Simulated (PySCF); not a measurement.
PBE against PBE0 for molecules with a metal or metalloid centre: HOMO–LUMO gap of the Kohn–Sham levels.

Values in eV, from PySCF. Where two bases are given, the first is that of PBE. PBE0 is a level with its own limits.

| system | basis | PBE | PBE0 | PBE − PBE0 |
|---|---|---|---|---|
| CB(C)/C=C/[Si](Cl)(Cl)Cl singlet | def2-SVP | 4.28 | 6.38 | -2.10 |
| F[SiH2]CC[SiH3] singlet | def2-TZVP | 6.23 | 8.34 | -2.11 |
| Si(H)(Me)(SMe)2 singlet | def2-TZVP | 4.64 | 6.75 | -2.11 |
| selenium dioxide singlet | def2-TZVP | 2.72 | 5.05 | -2.32 |
| Ta(Br)5 singlet | def2-TZVP | 2.64 | 4.43 | -1.79 |
| Ge(OSiH3)4 singlet | def2-SVP | 5.82 | 8.27 | -2.45 |
| Cl[Si](Cl)(Cl)[NH][GeH3] singlet | def2-TZVP | 5.50 | 7.84 | -2.33 |
| B(F)2(tBu) singlet | def2-TZVP | 6.61 | 9.09 | -2.47 |
| Ga(Cl)2(nBu) singlet | def2-TZVP | 4.98 | 6.94 | -1.97 |
| Si(F)3(SiMe3) singlet | def2-SVP | 6.65 | 8.83 | -2.18 |
| Cd(Br)(SiH3) singlet | def2-TZVP | 4.75 | 6.78 | -2.03 |
| [OH][Al]([OH])/[CH]=[CH]/[Al]([OH])[OH] singlet | def2-TZVP | 4.09 | 6.23 | -2.13 |
| Mg(Cl)(SiMe3) singlet | def2-TZVP | 4.28 | 5.93 | -1.65 |
| N[SiH2][Al]([OH])[OH] singlet | def2-TZVP | 4.18 | 6.14 | -1.96 |
| Ga(Br)(Me)2 singlet | def2-TZVP | 4.57 | 6.59 | -2.02 |
| Bi(H)2(Br) singlet | def2-TZVP | 3.63 | 5.51 | -1.88 |
| Sn(H)2(Cl)(OH) singlet | def2-TZVP | 5.06 | 7.59 | -2.53 |
| O[Si](O)(O)[SiH2][Si](Cl)(Cl)Cl singlet | def2-TZVP | 5.18 | 7.23 | -2.05 |
| F[SiH2]/C=C/[Si](F)(F)F singlet | def2-TZVP | 5.00 | 7.12 | -2.12 |
| In(H)(OMe)2 singlet | def2-TZVP | 3.78 | 6.09 | -2.32 |
| Ge(Me)(Et)(OH)2 singlet | def2-TZVP | 5.66 | 7.86 | -2.20 |
| Si(H)2(NMe2)(nPr) singlet | def2-SVP | 5.42 | 7.65 | -2.23 |
| Mg(H)2 singlet | def2-TZVP | 4.88 | 6.68 | -1.80 |
| Ge(Cl)(OH)(NH2)2 singlet | def2-TZVP | 5.43 | 7.90 | -2.47 |

The mean difference from PBE0 is -2.13 eV (median -2.11) and the mean absolute one 2.13 eV (median 2.11); PBE lies above in 0 and below in 24 of 24 cases. It is closest for Mg(Cl)(SiMe3) singlet (-1.65), Ta(Br)5 singlet (-1.79), Mg(H)2 singlet (-1.80) and furthest off for Sn(H)2(Cl)(OH) singlet (-2.53), B(F)2(tBu) singlet (-2.47), Ge(Cl)(OH)(NH2)2 singlet (-2.47).
